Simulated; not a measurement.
Reactions of CH4ClFSn (`[CH3][SnH]([F])[Cl]`).

Isolated molecules relaxed with PBE0-D4/def2-TZVP; ΔE leaves out vibrations. CCSD(T)/CBS is the MP2 limit (def2-TZVPP, def2-QZVPP) plus CCSD(T) − MP2 in def2-TZVPP, frozen cores. This one scheme is used for every species. def2 core potentials past Kr. For Sn outer-core shells are correlated without core-valence functions, which leaves a few kJ/mol of doubt a bond. One conformer a species, not always the lowest.

**Question.** Order these by ΔE at CCSD(T)/CBS, lowest first. (Best estimate.)
A. `[CH3][SnH]([F])[Cl]` + CH₃NH₂ → `C[NH][SnH]([F])[Cl]` + CH₄
B. `[CH3][SnH]([F])[Cl]` + `CC(Cl)CCl` → `[CH3][SnH]([F])[CH2]Cl` + `CC(Cl)Cl`
C. `[CH3][SnH]([F])[Cl]` + NH₃ → `[CH3][SnH]([NH2])[Cl]` + H–F
D. `[CH3][SnH]([F])[Cl]` → `[F][Sn][Cl]` + CH₄
E. `[CH3][SnH]([F])[Cl]` + H₂ → `[CH3][SnH2][Cl]` + H–F
F. `[CH3][SnH]([F])[Cl]` + HCl → `[F][SnH]([Cl])[Cl]` + CH₄
G. `[CH3][SnH]([F])[Cl]` + `O[SiH3]` → `[CH3][SnH]([Cl])[O][SiH3]` + H–F

**Answer.** F (-89.0 kJ/mol), D (-51.1 kJ/mol), A (-14.5 kJ/mol), G (+9.1 kJ/mol), E (+45.2 kJ/mol), C (+61.5 kJ/mol), B (+158.1 kJ/mol).

Largest T1 diagnostic: 0.016, for `[F][Sn][Cl]`.

Wall-clock times of runs on species here: PBE0-D4/def2-TZVP vibrational analysis (16 runs), 0.15 s to 2.7 min each. They ran on 2 to 4 threads of various AMD EPYC, Arm Neoverse and Intel Xeon processors (where recorded), plus one NVIDIA H100 GPU for one of the runs. Some shared hosts and GPUs; development build.
